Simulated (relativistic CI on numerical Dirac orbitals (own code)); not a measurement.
**Calculated levels, Sg⁶⁷⁺**

Calculated at this level of theory: Dirac-Coulomb-Breit CI, orbitals from a KLI potential per configuration, model QED, unscaled Slater integrals (own radial code, finite nucleus).

CI space (outside the closed core [Ar] 3d10): 4s2 4p6 4d3, 4s2 4p6 4d2 4f, 4s2 4p5 4d4, 4s2 4p5 4d3 4f, 4s 4p6 4d4, 4s 4p6 4d3 4f, 4s2 4p6 4d 4f 5s, 4s2 4p6 4d2 5s, 4s2 4p6 4d2 5p, 4s2 4p5 4d3 5s, 4s2 4p6 4d2 5f, 4p6 4d4 4f, 4s2 4p6 4d 5s 5p, 4s 4p6 4d2 4f 5s, 4s2 4p6 4d2 6s, 4s2 4p6 4d2 6p, 4s2 4p6 4d2 6f, 4s2 4p6 4d2 7p, 4s2 4p6 4d 4f2, 4s2 4p6 4f3, 4s2 4p5 4d 4f3, 4s 4p6 4d 4f3, 4s2 4p6 4f2 5s, 4p6 4d5, 4p5 4d6, 4p5 4d5 4f, 4s2 4p6 4d 5s2, 4s2 4p6 4f 5s2, 4s2 4p5 4d 4f 5s2, 4s 4p6 4d 4f 5s2. Double excitations out of closed p, d and f shells are left out; levels of such configurations are missing from the list, as are those of other unlisted configurations, and high levels can miss mixing partners. These lack a partner that the ground configuration has and come out too high: 4s2 4p6 4d2 5p, 4s2 4p5 4d3 5s, 4s2 4p6 4d2 5f, 4s2 4p6 4d2 6s, 4s2 4p6 4d2 6p.

The lowest level is 4s2 4p6 4d3 2D_3/2, with 43 % of that term; Hund's rules for 4s2 4p6 4d3 give 4F with J = 3/2, of which the calculation keeps J, while another term leads.

```csv
No.,Configuration,Term,J,E (eV),%,Next component (%),Lifetime (s)
1,4s2 4p6 4d3,2D,3/2,0.000,43,38 4F,
2,4s2 4p6 4d3,4F,5/2,115.137,77,20 2D,5.98e-08
3,4s2 4p6 4d3,4P,3/2,118.721,38,35 4F,7.72e-08
4,4s2 4p6 4d3,2H,9/2,121.931,50,40 2G,
5,4s2 4p6 4d3,2G,7/2,122.489,50,25 2F,3.36e-05
6,4s2 4p6 4d3,4P,1/2,122.609,55,45 2P,2.08e-07
7,4s2 4p6 4d3,2D,5/2,139.143,53,25 2F,9.71e-07
8,4s2 4p6 4d3,4F,7/2,236.139,73,24 2G,3.61e-08
9,4s2 4p6 4d3,4F,9/2,239.827,47,39 2H,6.07e-08
10,4s2 4p6 4d3,4P,3/2,242.849,39,35 2D,3.39e-08
11,4s2 4p6 4d3,4P,5/2,244.821,49,29 2D,5.66e-08
12,4s2 4p6 4d3,2P,1/2,245.021,55,45 4P,4.92e-08
13,4s2 4p6 4d3,2H,11/2,246.040,99,,1.63e-07
14,4s2 4p6 4d3,2F,7/2,251.765,72,25 2G,1.28e-07
15,4s2 4p6 4d3,2F,5/2,252.266,46,41 2D,9.78e-08
16,4s2 4p6 4d3,2D,3/2,266.418,85,10 2P,7.87e-08
17,4s2 4p5 4d4,2P°,3/2,291.830,20,19 4D°,2.83e-11
18,4s2 4p6 4d3,2G,9/2,361.063,46,44 4F,3.25e-08
19,4s2 4p6 4d3,2P,3/2,369.991,46,35 2D,3.16e-08
20,4s2 4p6 4d3,2D,5/2,376.802,56,20 2F,2.92e-08
21,4s2 4p5 4d4,4D°,5/2,401.376,29,21 6D°,3.09e-11
22,4s2 4p5 4d4,4P°,1/2,407.527,27,25 2P°,1.74e-11
23,4s2 4p5 4d4,2D°,3/2,408.443,26,22 4F°,3.50e-11
24,4s2 4p5 4d4,2F°,7/2,408.593,25,23 4D°,3.61e-11
25,4s2 4p5 4d4,4F°,9/2,408.834,26,22 2G°,3.73e-11
26,4s2 4p5 4d4,2H°,11/2,412.321,31,29 4G°,6.87e-11
27,4s2 4p5 4d4,2G°,7/2,414.330,21,21 2F°,2.25e-11
28,4s2 4p5 4d4,2F°,5/2,417.664,24,22 2D°,1.99e-11
29,4s2 4p5 4d4,4D°,3/2,421.651,21,17 4P°,2.11e-11
30,4s2 4p5 4d4,4D°,5/2,423.088,22,18 2D°,1.22e-11
31,4s2 4p5 4d4,2G°,9/2,425.347,32,20 4F°,5.95e-11
32,4s2 4p5 4d4,2F°,7/2,427.801,25,23 4F°,3.86e-11
33,4s2 4p5 4d4,2F°,5/2,428.096,26,18 4G°,1.83e-12
34,4s2 4p5 4d4,2D°,3/2,433.911,26,20 4F°,1.28e-12
35,4s2 4p5 4d4,4D°,1/2,434.852,24,22 2P°,8.55e-13
36,4s2 4p6 4d2 4f,4H°,7/2,448.445,44,40 2G°,1.40e-10
37,4s2 4p6 4d2 4f,4I°,9/2,449.626,56,34 2H°,1.13e-10
38,4s2 4p6 4d2 4f,2P°,1/2,470.154,30,17 4s2 4p5 4d4 4D°,2.63e-13
39,4s2 4p6 4d2 4f,2F°,5/2,471.819,42,29 4G°,1.12e-10
40,4s2 4p6 4d2 4f,2F°,7/2,494.598,25,18 4G°,3.98e-12
41,4s2 4p6 4d2 4f,4F°,5/2,497.456,22,19 4D°,1.72e-12
42,4s2 4p6 4d2 4f,4I°,11/2,498.373,28,25 2H°,5.10e-12
43,4s2 4p6 4d2 4f,4D°,3/2,498.428,21,15 4F°,3.39e-13
44,4s2 4p6 4d2 4f,4H°,9/2,499.086,29,24 2G°,4.90e-12
45,4s2 4p6 4d2 4f,2P°,3/2,501.289,21,19 2D°,1.79e-13
46,4s2 4p6 4d2 4f,2F°,5/2,505.854,28,22 4G°,1.07e-13
47,4s2 4p6 4d2 4f,2F°,7/2,515.322,25,15 4F°,6.32e-12
48,4s2 4p5 4d4,4D°,7/2,519.435,23,21 6D°,1.14e-11
49,4s2 4p5 4d4,6D°,9/2,519.481,26,15 4H°,4.97e-11
50,4s2 4p5 4d4,4P°,1/2,523.152,33,27 4D°,4.85e-11
51,4s2 4p5 4d4,4G°,11/2,524.478,35,23 4H°,4.21e-11
52,4s2 4p5 4d4,4F°,3/2,524.911,28,23 2P°,1.01e-11
53,4s2 4p5 4d4,6P°,5/2,525.956,23,22 4F°,3.93e-11
54,4s2 4p5 4d4,4I°,13/2,528.012,45,43 4H°,5.05e-11
55,4s2 4p5 4d4,2G°,7/2,528.847,22,22 4F°,1.21e-11
56,4s2 4p5 4d4,4G°,11/2,530.033,30,27 2I°,8.36e-11
57,4s2 4p5 4d4,2K°,15/2,531.006,56,44 4I°,1.05e-04
58,4s2 4p5 4d4,2G°,9/2,531.124,31,19 4H°,2.95e-11
59,4s2 4p5 4d4,4F°,7/2,531.476,27,17 4G°,9.83e-12
60,4s2 4p5 4d4,4F°,5/2,532.197,22,20 2D°,3.32e-11
61,4s2 4p5 4d4,4P°,3/2,534.128,25,18 4D°,8.16e-12
62,4s2 4p5 4d4,2H°,9/2,534.290,40,21 4G°,1.15e-11
63,4s2 4p5 4d4,4D°,5/2,534.982,24,23 2F°,6.31e-12
64,4s2 4p5 4d4,4D°,7/2,537.897,26,19 4G°,3.03e-12
65,4s2 4p5 4d4,2I°,13/2,538.247,57,27 4H°,7.58e-11
66,4s2 4p5 4d4,2F°,5/2,538.753,27,18 4G°,2.60e-12
67,4s2 4p5 4d4,4G°,9/2,538.959,32,31 2G°,4.16e-12
68,4s2 4p5 4d4,2H°,11/2,539.230,49,24 4H°,3.51e-12
69,4s2 4p5 4d4,2D°,3/2,541.717,42,33 4F°,5.83e-12
70,4s2 4p5 4d4,4G°,7/2,543.827,28,17 2F°,1.87e-12
```

Energies count from the lowest computed level; ° marks odd parity; lifetimes are radiative, by E1, M1, E2, M2, E3 decay to levels of this space only; some are left blank where a channel outside the calculation adds to the decay or the decay crosses a small, uncertain gap.

The mean weight of the leading LS term, summed over parents, in these 70 levels is 37 %, and that of the leading jj configuration (from the same eigenvectors) 92 %, so jj coupling describes them better and the LS labels are nominal.

At this charge energies of transitions that change n are usually good to better than 1 %, and those within a shell (Δn = 0) to a few per cent.

LS names give the leading component of a level, which can be under half, so a name can repeat, a term be missing and a line seem to break the LS rules.

The run behind this took 9 s on one thread of Intel Xeon 6975P-C (Granite Rapids). The host was shared with other jobs.
